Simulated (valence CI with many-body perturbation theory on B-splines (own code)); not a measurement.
**Sensitivity of CI+MBPT for Md60+**

Computed by valence CI with perturbative core correlation (CI+MBPT): five valence electrons over a frozen Dirac-Fock core [Kr], a basis of 6 s, 6 p, 5 d, 5 f, 1 g functions for each j, with the one-electron correlation potential Σ1 (screened to all orders), the two-electron term Σ2, the three-electron term Σ3, Breit, model QED; selected single and double excitations, second order for the rest, scaled by the run's own slope (own B-spline code, finite nucleus).

The last digits are not significant, and no measured levels were compared; by estimate large intervals hold to a few tenths of a per cent, small ones and those within an open d or f shell to about a per cent. Only levels of the ground parity were solved; by the run's estimate the other parity begins above the list, which can be wrong where configurations are misplaced.

The reference run has the lowest level (4d3/2^4 4d5/2) J=5/2 and an ionisation energy of 3928.21 eV. Its largest variational space holds 9998 state functions.

Levels are named by their leading jj configuration (3d3/2^4 stands for four electrons in 3d with j = 3/2), which in mixed levels can hold well under half, so a name can repeat and another be missing. Letters in brackets count levels of one name in rising energy.

Changed runs:
A. correlating orbitals by l 3 3 3 3 1 → 4 4 3 0 0; orbitals per symmetry with explicit Σ2 and valence Breit (the others get mean screening factors) 5 → 2
B. lowest core n in screening and Σ2 2 → 3
C. Davidson tolerance 2e-05 → 0.001
D. start configuration 4d5 → 4d6 (bad on purpose)

Excitation energies of the reference run in cm⁻¹, and shifts in cm⁻¹:

```
                      Level  Reference      A       B  C
(4d3/2^3 4d5/2^2) J=5/2 [a]     682132   -641     +11  0
(4d3/2^3 4d5/2^2) J=7/2 [a]     736843   +121     +13  0
(4d3/2^3 4d5/2^2) J=3/2 [a]     746091   +227    -3.6  0
   (4d3/2^3 4d5/2^2) J=11/2     747901   -114     +25  0
    (4d3/2^3 4d5/2^2) J=9/2     773226   +527     +20  0
(4d3/2^3 4d5/2^2) J=5/2 [b]     792626  +1058    +2.3  0
(4d3/2^3 4d5/2^2) J=7/2 [b]     811382  +1065     +11  0
    (4d3/2^3 4d5/2^2) J=1/2     816351  +1355    -2.4  0
(4d3/2^3 4d5/2^2) J=3/2 [b]     904814  +2248     -37  0
(4d3/2^2 4d5/2^3) J=5/2 [a]    1411850   -692    +8.2  0
(4d3/2^2 4d5/2^3) J=7/2 [a]    1457670    -33     +16  0
   (4d3/2^2 4d5/2^3) J=11/2    1463690   -326     +29  0
     Ionisation energy (eV)    3928.21  -0.17  +0.004  0
```

No effect on these energies: C.

Run D: It gave no result: the electrons of core and valence do not add up to the charge. The program said: "core and valence hold 42 electrons, the ion has 41".

Time and hardware: 4 of the runs behind this took 35 to 55 s of wall time each, on one thread of Arm Neoverse V1. The hosts were shared with other jobs.
